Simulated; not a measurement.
Program: an electronic-structure code.

Input:

```yaml
accuracy: low
crystal:
  lattice:
    - [7.67918, 0.0, 0.0]
    - [3.83959, 6.650365, 0.0]
    - [0.0, 0.0, 20.868765]
  atoms:
    - { symbol: H, position: [0.1666667, 0.1666667, 0.0479185] }
    - { symbol: H, position: [0.6666667, 0.1666667, 0.0479185] }
    - { symbol: H, position: [0.1666667, 0.6666667, 0.0479185] }
    - { symbol: H, position: [0.6666667, 0.6666667, 0.0479185] }
    - { symbol: Si, position: [0.1666667, 0.1666667, 0.1197963] }
    - { symbol: Si, position: [0.6666667, 0.1666667, 0.1197963] }
    - { symbol: Si, position: [0.1666667, 0.6666667, 0.1197963] }
    - { symbol: Si, position: [0.6666667, 0.6666667, 0.1197963] }
    - { symbol: Si, position: [-0.1666667, 0.3333333, 0.1573525] }
    - { symbol: Si, position: [0.3333333, 0.3333333, 0.1573525] }
    - { symbol: Si, position: [-0.1666667, 0.8333333, 0.1573525] }
    - { symbol: Si, position: [0.3333333, 0.8333333, 0.1573525] }
    - { symbol: Si, position: [-0.1666667, 0.3333333, 0.2700213] }
    - { symbol: Si, position: [0.3333333, 0.3333333, 0.2700213] }
    - { symbol: Si, position: [-0.1666667, 0.8333333, 0.2700213] }
    - { symbol: Si, position: [0.3333333, 0.8333333, 0.2700213] }
    - { symbol: Si, position: [0.0, 0.0, 0.3075776] }
    - { symbol: Si, position: [0.5, 0.0, 0.3075776] }
    - { symbol: Si, position: [0.0, 0.5, 0.3075776] }
    - { symbol: Si, position: [0.5, 0.5, 0.3075776] }
    - { symbol: H, position: [0.5, 0.0, 0.3770594] }
    - { symbol: H, position: [0.0, 0.5, 0.3770594] }
    - { symbol: H, position: [0.5, 0.5, 0.3770594] }
    - { symbol: B, position: [-0.0097257, 0.5036357, 0.5793902], spin: 1.0 }
    - { symbol: F, position: [-0.0329738, 0.6846586, 0.5888062] }
    - { symbol: F, position: [-0.1674956, 0.4803856, 0.5888062] }
    - { symbol: F, position: [0.1712922, 0.3458628, 0.5888062] }
magnetization:
  spin_polarized: true
basis:
  ecutwfc: 420.0
kpoints:
  mp_grid: { grid: [2, 2, 1] }
hamiltonian:
  xc: lda
  pseudopotentials: { kind: paw, paw: { folder: soft_1 } }
scf:
  occupations: { method: fermi_dirac, width: 0.05 }
  lower_state_search: "off"
  max_iter: 99
md:
  timestep: 0.5
  n_steps: 25
  ensemble: nve
  initial_velocities: zero
  seed: 759661
  initial_site_velocities:
    - { site: 23, velocity: [0.003649, 0.0, -0.010026] }
    - { site: 24, velocity: [0.003649, 0.0, -0.010026] }
    - { site: 25, velocity: [0.003649, 0.0, -0.010026] }
    - { site: 26, velocity: [0.003649, 0.0, -0.010026] }
  constraints: [{ sites: [0, 1, 2, 3, 4, 5, 6, 7] }]
  temperature_schedule: [{ n_steps: 10, end_temperature: 100.0 }]
```

Launched with:

```bash
$ dft run input.yaml --threads 2 --pin off --max-ram 5120MiB --backend cpu --events-out ev --progress --plain --runs-dir out
```

Question: Does this input run?

Answer: The program refused the input.

```
Error: invalid value for `md.temperature_schedule`: only applies to ensemble: nvt_langevin, nvt_nose_hoover or npt_langevin, whose set-point it moves — drop it or switch ensemble
```

The LDA dynamics run behind this (27 atoms in its input) lasted 0.09 s of wall time on 2 threads of Arm Neoverse V1, with a peak memory of 0.066 GiB. The host was shared with other jobs. The program was a development build.
